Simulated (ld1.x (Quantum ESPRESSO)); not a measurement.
## PBE RRKJ dataset for Mg (Z = 12), scalar-relativistic all-electron reference.

Mg, norm-conserving RRKJ (Kleinman–Bylander form), made with ld1.x (Quantum ESPRESSO) 7.5 (PBE, scalar-relativistic). Core [He], reference 2s2 2p6 3s2 3p0. Waves: 2p (bound): rc 1.20 bohr; 2s (bound): rc 0.75 bohr. Local part: the s channel. Core correction: none. rho0 = 0.005.

Occupied shells without a wave of their own: 3s. They enter only through the test configuration that unscreens the potential.

All-electron outer shells of the reference configuration (PBE, scalar-relativistic, ld1.x):

```tsv
shell	level (eV)	outermost node (bohr)	outermost maximum (bohr)
1s	-1259.65	–	0.09
2s	-79.85	0.18	0.54
2p	-46.61	–	0.48
3s	-4.70	0.90	2.56
3p	-1.33	0.96	3.46
```

Estimate the cutoffs (Ry, on a coarse ladder) from which the occupation-weighted sum of valence levels, in a spherical-Bessel basis at the reference potential, stays within 10 and 1 mRy of its value at 400 Ry.

140 Ry and 300 Ry.

Does the potential have ghost states?

No extra level below or beside the all-electron valence levels (p, s, d, f tested).

Which valence shell sets the plane-wave cutoff?

2s: its level needs 260 Ry to come within 1 mRy, against 110 Ry for 3s.

Tests: 2s2 2p6 3s1 3p0; 2s2 2p6 3s0 3p0; 2s2 2p6 3s1.5 3p0; 2s2 2p6 3s0 3p2; 2s2 2p5 3s2 3p0; 2s2 2p6 3s0 3p1; 2s2 2p6 3s1 3p1. Which has the largest error in its energy relative to the reference configuration, and how large is it?

2s2 2p5 3s2 3p0, with +374 meV (all-electron minus pseudo) on +58.54 eV.

The run behind this took 1.6 s of wall time on one thread (processor not recorded).
